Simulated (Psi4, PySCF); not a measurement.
Here is a job for PySCF.
```python
from pyscf import gto, scf, dft

mol = gto.M(
    atom='''
Al    1.287365   -0.016426    0.228255
Al   -1.290837    0.015254    0.207815
C     0.022968    1.656875   -0.329130
H     0.895398    2.297034   -0.105114
H    -0.836912    2.318320   -0.118848
H     0.030359    1.546257   -1.432818
H     1.697506   -0.025620    1.723132
H     2.408771   -0.027181   -0.848588
C    -0.017654   -1.655080   -0.338355
H    -0.893513   -2.296398   -0.131703
H     0.838797   -2.317684   -0.117969
H    -0.007477   -1.538532   -1.441411
H    -1.724726    0.016430    1.696000
H    -2.394957    0.031845   -0.886672
''',
    basis='6-31g*',
    charge=0,
    spin=0,
    verbose=4,
)

mf = dft.RKS(mol)
mf.xc = 'b3lyp5'
mf.grids.atom_grid = (99, 590)
mf.grids.prune = None
mf.kernel()
```

Question: Give the equivalent Psi4 input.

Answer: Several could match; the one computed here: 
```
memory 2 GB

molecule {
0 1
  Al    1.28736537   -0.01642584    0.22825477
  Al   -1.29083694    0.01525372    0.20781473
  C     0.02296813    1.65687461   -0.32912975
  H     0.89539828    2.29703449   -0.10511443
  H    -0.83691170    2.31832018   -0.11884823
  H     0.03035899    1.54625732   -1.43281829
  H     1.69750573   -0.02562045    1.72313156
  H     2.40877121   -0.02718069   -0.84858799
  C    -0.01765425   -1.65508046   -0.33835543
  H    -0.89351296   -2.29639794   -0.13170284
  H     0.83879701   -2.31768363   -0.11796905
  H    -0.00747711   -1.53853160   -1.44141118
  H    -1.72472561    0.01643009    1.69600003
  H    -2.39495672    0.03184494   -0.88667205
}

set basis 6-31g*
set scf_type pk
set puream true
set d_convergence 1e-8
set dft_radial_points 99
set dft_spherical_points 590

energy('b3lyp5')
print_variables()
```

Both were run: PySCF gave -566.897837 Eh and Psi4 -566.897837 Eh, 0.000 mEh apart.
